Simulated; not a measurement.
A made-up structure of CH4NSi2 (charge -1), closed shell:

N1  (-1.120, 0.944, -0.171)
Si2  (-0.123, -0.364, 0.494)
C3  (1.421, -0.710, -0.325)
Si4  (2.833, -0.974, -1.136)
H5  (3.885, -1.488, -1.938)
H6  (-1.346, 0.765, -1.144)
H7  (0.026, 0.045, 1.936)
H8  (-1.080, -1.527, 0.511)
(Å)

It is relaxed with PBE-D4/def2-SVPD and then PBE0-D4/def2-TZVPD. Atoms count as bonded within 1.22 times the sum of their covalent radii (H–H: 0.88 Å). The end point is not checked to be a true minimum.

Task: Does its bonding change? (A judgement: the text doesn't fix the answer.)

Result: By the calculation: Yes. Formed: N1–C3; broken: none.

Where it ends: The first stage lowers the energy by 1.97 eV in 25 steps. It ends as CH₄NSi₂ ([SiH][C]1[NH][SiH2]1), total charge -1:
```
8
angstrom
N 0.1452 0.4748 -0.5523
Si -0.1926 -0.5362 0.8398
C 1.1970 -0.5279 -0.2860
Si 2.6417 -1.2801 -0.9561
H 2.6848 -0.4424 -2.2723
H -0.3391 0.3403 -1.4356
H -0.3314 0.1878 2.1403
H -1.3089 -1.5262 0.7489
```

Labels in which every atom is bracketed show which atoms are joined, not bond orders.

For scale, one of the runs: PBE0-D4/def2-TZVPD relaxation, 196 basis functions, launched by `dft run in.yaml --threads 2 --pin off --events-out ev --progress --plain --max-ram 4352MiB`. Hardware: 2 CPU threads of an Arm Neoverse V2, shared host. Wall time about 49 s.
